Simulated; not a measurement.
Reaction (ligand exchange at a B–C bond): `B[CH2][AlH2]` + `CCN[SiH2]Cl` → `BN(CC)[SiH2]Cl` + `[CH3][AlH2]`

Computed with an electronic-structure code on PBE0-D4/def2-TZVP structures; ΔE is electronic, products minus reactants. CCSD(T)/CBS is the MP2 limit (def2-TZVPP, def2-QZVPP) plus CCSD(T) − MP2 in def2-TZVPP, frozen cores. This one scheme is used for every species. DFT in def2-TZVPP. One conformer a species, not always the lowest.

```json
{"level": "r2SCAN-D4", "ΔE (kJ/mol)": "-91.8"}
{"level": "PBE0-D4", "ΔE (kJ/mol)": "-90.9"}
{"level": "ωB97X-V", "ΔE (kJ/mol)": "-94.8"}
{"level": "ωB97M-V", "ΔE (kJ/mol)": "-95.2"}
{"level": "MP2/def2-TZVPP", "ΔE (kJ/mol)": "-100.0"}
{"level": "SCS-MP2/def2-TZVPP", "ΔE (kJ/mol)": "-99.7"}
{"level": "CCSD(T)/def2-TZVPP", "ΔE (kJ/mol)": "-98.8"}
{"level": "HF/CBS(def2)", "ΔE (kJ/mol)": "-93.9"}
```

Problem. What does CCSD(T)/CBS give? (An estimate is asked.)

Solution. The calculation gave: -96.2 kJ/mol. The listed levels differ from it by 4.4, 5.3, 1.4, 1.0, -3.8, -3.5, -2.6, 2.3 kJ/mol.

Largest T1 diagnostic among the species: 0.012.

The D4 term adds −5.0 kJ/mol with B3LYP and −2.8 kJ/mol with PBE0; it sums over pairs of atoms, weighted by their polarisabilities, and B3LYP, whose exchange is more repulsive, gets the larger term. In def2-TZVPP, CCSD(T) changes the Hartree–Fock value by −4.7 kJ/mol (the triples alone add −1.1 kJ/mol) and MP2 changes it by −6.0 kJ/mol.

B3LYP here is the variant with VWN-RPA as its local correlation; programs differ in this.

CCSD(T)/CBS has its own doubt, a few kJ/mol and more with outer-core shells, so smaller differences from it don't rank the levels.

Wall times of runs on species here (7 to 15 atoms): PBE0-D4/def2-TZVPP single point (4 runs), 1.2 to 3.2 s each on 2 to 4 threads, plus one NVIDIA H100 GPU for one of the runs; CCSD(T)/def2-QZVPP single point, 6.2 min on 2 threads. They ran on various AMD EPYC, Arm Neoverse and Intel Xeon processors (where recorded). Some hosts and some GPUs were shared with other jobs. The program was a development build.
